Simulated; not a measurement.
Species: Lr LIV. Configuration: [Kr] 4d10 4f4.

All-electron calculation, scalar-relativistic Kohn-Sham, LB94 model potential, spin-polarised, spherical densities, finite nucleus; open shells are filled with parallel spins first (spin-orbit coupling, left out, can overturn this in heavy ions); Fermi nuclear charge, rms radius 5.95 fm (estimated from 0.836 A^(1/3) + 0.57 fm). Program: a radial shooting solver on a logarithmic mesh with Libxc functionals.

Energy parts (hartree):
part                   energy
kinetic            44708.5458
electron-nucleus  -87440.8733
Hartree             7656.7846
(The LB94 potential has no energy functional, so no total or exchange-correlation energy is given.)

Orbitals (lengths in bohr, moments of r in powers of bohr; r(90%) holds 90 % of the orbital's charge):
orbital,occ.,eigenvalue (hartree),<1/r>,r(90%)
1s down,1,-5763.434,153.2,0.0214
1s up,1,-5763.434,153.2,0.0214
2s down,1,-1205.828,36.20,0.0752
2s up,1,-1205.818,36.20,0.0752
2p down,3,-975.1667,28.04,0.0759
2p up,3,-975.1578,28.04,0.0759
3s up,1,-384.9070,13.22,0.181
3s down,1,-384.8774,13.22,0.181
3p up,3,-322.1887,10.99,0.194
3p down,3,-322.1306,11.00,0.194
3d up,5,-277.6011,10.04,0.183
3d down,5,-277.5663,10.04,0.183
4s up,1,-165.5879,6.075,0.363
4s down,1,-165.1944,6.070,0.363
4p up,3,-143.8698,5.229,0.394
4p down,3,-143.5087,5.222,0.394
4d up,5,-126.4335,4.797,0.404
4d down,5,-126.0774,4.790,0.405
4f up,4,-110.9516,4.516,0.380
4f down,0,-110.6028,4.517,0.381
5s up,0,-91.54298,3.347,0.625
5s down,0,-91.37929,3.343,0.626
5p up,0,-82.19060,2.986,0.674
5p down,0,-82.04275,2.982,0.675

The highest occupied level is 4f up at -3019.1 eV. Spin moment in Bohr magnetons: 4. The density falls to 0.001 e/bohr^3 at r = 0.82 bohr. Summed over all electrons, <r^2> = 2.175 bohr^2, which gives a Langevin (diamagnetic) susceptibility term of -1.72 x 10^-6 cm^3/mol. The spin density at the nucleus is -57.7 e/bohr^3 (1s 0.5, 2s 17.5, 3s -219.1, 4s 143.4). For comparison, the ionisation energy in NIST's Atomic Spectra Database is 2960 eV (theoretical). In exact Kohn-Sham theory the highest level is minus the ionisation energy, but local and semilocal functionals leave it too shallow, through self-interaction and a potential that decays too fast; potentials with the right tail come closer. The electron density at the nucleus is 1.783e+07 e/bohr^3 (large components only).

The run behind this took 0.24 s of wall time on one thread (processor not recorded).
